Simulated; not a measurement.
Nudged elastic band run: CH2OSe

The input (input.yaml):

```yaml
crystal:
  periodic: [false, false, false]
  atoms:
    - { symbol: O, position_ang: [-0.447988, -1.650325, 0.606967] }
    - { symbol: C, position_ang: [-0.348769, -0.545286, 0.142235] }
    - { symbol: Se, position_ang: [1.333495, 0.455775, 0.092555] }
    - { symbol: H, position_ang: [-1.199688, 0.034504, -0.312127] }
    - { symbol: H, position_ang: [0.71285, 1.631733, -0.57113] }
magnetization:
  spin_polarized: true
basis:
  gaussian: { orbitals: def2-SVP }
hamiltonian:
  xc: pbe
neb:
  order_check: false
  images: 5
  f_tol: 0.03
  max_iterations: 60
  final_atoms:
    - { symbol: O, position_ang: [-0.64106719, -1.13119183, 0.3327364] }
    - { symbol: C, position_ang: [-0.4285531, 0.0879856, -0.15589026] }
    - { symbol: Se, position_ang: [1.43761114, 0.47424846, 0.10870465] }
    - { symbol: H, position_ang: [-1.59339407, -1.31305006, 0.19092595] }
    - { symbol: H, position_ang: [1.27530321, 1.80840882, -0.51797673] }
  initial_path:
    images:
      - { positions_ang: [[-0.447988, -1.650325, 0.606967], [-0.348769, -0.545286, 0.142235], [1.333495, 0.455775, 0.092555], [-1.199688, 0.034504, -0.312127], [0.71285, 1.631733, -0.57113]] }
      - { positions_ang: [[-0.521685, -1.39478461, 0.66782664], [-0.32399551, -0.48888208, 0.00132473], [1.3777284, 0.42975222, -0.05339656], [-1.27030194, -0.2903977, -0.28784378], [0.78815405, 1.67071317, -0.36941103]] }
      - { positions_ang: [[-0.595382, -1.13924422, 0.72868628], [-0.29922201, -0.43247816, -0.13958555], [1.42196179, 0.40372943, -0.19934811], [-1.34091588, -0.6152994, -0.26356056], [0.8634581, 1.70969335, -0.16769207]] }
      - { positions_ang: [[-0.669079, -0.88370383, 0.78954593], [-0.27444852, -0.37607425, -0.28049582], [1.46619519, 0.37770665, -0.34529967], [-1.41152982, -0.9402011, -0.23927734], [0.93876214, 1.74867352, 0.0340269]] }
      - { positions_ang: [[-0.65974173, -0.96619983, 0.63727608], [-0.32581671, -0.22138763, -0.23896063], [1.45666717, 0.40988725, -0.1939649], [-1.47215123, -1.06448409, -0.09587624], [1.0509425, 1.76858529, -0.14997431]] }
      - { positions_ang: [[-0.65040446, -1.04869583, 0.48500624], [-0.37718491, -0.06670101, -0.19742545], [1.44713916, 0.44206786, -0.04263012], [-1.53277265, -1.18876707, 0.04752485], [1.16312285, 1.78849706, -0.33397552]] }
      - { positions_ang: [[-0.64106719, -1.13119183, 0.3327364], [-0.4285531, 0.0879856, -0.15589026], [1.43761114, 0.47424846, 0.10870465], [-1.59339407, -1.31305006, 0.19092595], [1.27530321, 1.80840882, -0.51797673]] }
```

Command:

```bash
$ dft run input.yaml --threads 2 --pin off --max-ram 3072MiB --backend cpu --events-out ev --progress --plain --runs-dir out
```

Output, in part (warnings, iteration lines, the closing report on the highest movable image, with atoms numbered from 0):

```
NEB end point (image 0): max|allowed force component| = 1.989e-3 eV/Å (the criterion of neb.relax_end_points is 1.000e-2)
NEB end point (image 6): max|allowed force component| = 6.461e-3 eV/Å (the criterion of neb.relax_end_points is 1.000e-2)
NEB iter   1: max|band force component| = 9.225e0 eV/Å  barrier→ = 4.0024 eV  barrier← = 1.9141 eV  Δτ_max = 0.2000 Å  (250 SCF iters)
NEB iter   2: max|band force component| = 3.421e0 eV/Å  barrier→ = 3.6721 eV  barrier← = 1.5838 eV  Δτ_max = 0.1962 Å  (188 SCF iters)
NEB iter   3: max|band force component| = 4.398e0 eV/Å  barrier→ = 3.4626 eV  barrier← = 1.3743 eV  Δτ_max = 0.0996 Å  (183 SCF iters)
NEB iter   4: max|band force component| = 4.145e0 eV/Å  barrier→ = 3.3531 eV  barrier← = 1.2648 eV  Δτ_max = 0.1010 Å  (166 SCF iters)
NEB iter   5: max|band force component| = 3.228e0 eV/Å  barrier→ = 3.1202 eV  barrier← = 1.0319 eV  Δτ_max = 0.1025 Å  (170 SCF iters)
NEB iter   6: max|band force component| = 1.748e0 eV/Å  barrier→ = 2.8449 eV  barrier← = 0.7566 eV  Δτ_max = 0.1029 Å  (170 SCF iters)
NEB iter   7: max|band force component| = 1.862e0 eV/Å  barrier→ = 2.6447 eV  barrier← = 0.5564 eV  Δτ_max = 0.0501 Å  (173 SCF iters)
NEB iter   8: max|band force component| = 1.466e0 eV/Å  barrier→ = 2.6572 eV  barrier← = 0.5690 eV  Δτ_max = 0.0501 Å  (161 SCF iters)
NEB iter   9: max|band force component| = 9.157e-1 eV/Å  barrier→ = 2.6697 eV  barrier← = 0.5814 eV  Δτ_max = 0.0507 Å  (157 SCF iters)
NEB iter  10: max|band force component| = 5.784e-1 eV/Å  barrier→ = 2.6958 eV  barrier← = 0.6076 eV  Δτ_max = 0.0995 Å  (162 SCF iters)
NEB iter  11: max|band force component| = 5.827e-1 eV/Å  barrier→ = 2.7502 eV  barrier← = 0.6619 eV  Δτ_max = 0.0498 Å  (169 SCF iters)
NEB iter  12: max|band force component| = 5.802e-1 eV/Å  barrier→ = 2.7735 eV  barrier← = 0.6852 eV  Δτ_max = 0.0499 Å  (159 SCF iters)
NEB iter  13: max|band force component| = 4.554e-1 eV/Å  barrier→ = 2.7826 eV  barrier← = 0.6943 eV  CI = image 5  Δτ_max = 0.0999 Å  (158 SCF iters)
NEB iter  14: max|band force component| = 4.335e-1 eV/Å  barrier→ = 2.7981 eV  barrier← = 0.7099 eV  CI = image 5  Δτ_max = 0.1014 Å  (165 SCF iters)
NEB iter  15: max|band force component| = 5.978e-1 eV/Å  barrier→ = 2.7973 eV  barrier← = 0.7090 eV  CI = image 5  Δτ_max = 0.0258 Å  (159 SCF iters)
NEB iter  16: max|band force component| = 3.257e-1 eV/Å  barrier→ = 2.7968 eV  barrier← = 0.7085 eV  CI = image 5  Δτ_max = 0.0420 Å  (158 SCF iters)
NEB iter  17: max|band force component| = 1.373e-1 eV/Å  barrier→ = 2.7968 eV  barrier← = 0.7085 eV  CI = image 5  Δτ_max = 0.0064 Å  (145 SCF iters)
NEB iter  18: max|band force component| = 1.036e-1 eV/Å  barrier→ = 2.7967 eV  barrier← = 0.7084 eV  CI = image 5  Δτ_max = 0.0159 Å  (137 SCF iters)
NEB iter  19: max|band force component| = 6.050e-2 eV/Å  barrier→ = 2.7967 eV  barrier← = 0.7084 eV  CI = image 5  Δτ_max = 0.0141 Å  (145 SCF iters)
NEB iter  20: max|band force component| = 3.216e-2 eV/Å  barrier→ = 2.7967 eV  barrier← = 0.7084 eV  CI = image 5  Δτ_max = 0.0052 Å  (150 SCF iters)
NEB iter  21: max|band force component| = 2.568e-2 eV/Å  barrier→ = 2.7967 eV  barrier← = 0.7084 eV  CI = image 5  Δτ_max = 0.0000 Å  (319 SCF iters)
Total energy: -68439.50446469 eV, -2515.1053991150 hartree
Atom 0 at    -0.722579    -0.740603     0.490447 Å, force     0.000018    -0.000006    -0.000085 eV/Å
Atom 1 at    -0.181632    -0.388871    -0.643880 Å, force    -0.000006     0.000060     0.000140 eV/Å
Atom 2 at     1.626972     0.447901    -0.148355 Å, force     0.000037    -0.000133    -0.000014 eV/Å
Atom 3 at    -1.598341    -1.143014     0.269236 Å, force     0.000034     0.000011    -0.000016 eV/Å
Atom 4 at     0.925481     1.750987    -0.008947 Å, force    -0.000083     0.000067    -0.000024 eV/Å
Dipole moment:    -0.521507    -0.134758     0.256286 e Å
```

The forces met the threshold. The profile has 2 maxima (images 1, 5) with wells between them (image 2): this band takes more than one step, which may be the mechanism or a detour left from its start path. Neighbouring images differ by up to 1.5 eV, so the band resolves the path poorly. A vibrational analysis at the climbing image gives one clearly imaginary mode, 507i cm⁻¹: a first-order saddle point. The orbitals were unrestricted but ended closed-shell.

Final band (atoms are numbered from 1 in the order of the input):

| image | path coordinate (Å) | energy (kcal/mol) | C2–H4 (Å) | O1–H4 (Å) |
| --- | --- | --- | --- | --- |
| 0 | 0.00 | 0.0 | 1.13 | 2.06 |
| 1 | 1.13 | 8.7 | 1.13 | 2.05 |
| 2 | 2.27 | 2.0 | 1.13 | 2.08 |
| 3 | 3.40 | 37.6 | 1.13 | 1.68 |
| 4 | 4.53 | 50.4 | 1.87 | 0.98 |
| 5 | 5.67 | 64.5 | 1.85 | 0.99 |
| 6 | 6.77 | 48.2 | 1.85 | 0.98 |

The run took 2.2 min on 2 threads of Intel(R) Xeon(R) Platinum 8259CL CPU @ 2.50GHz (Skylake/Cascade Lake), with other jobs on the host, peak memory 0.16 GiB.
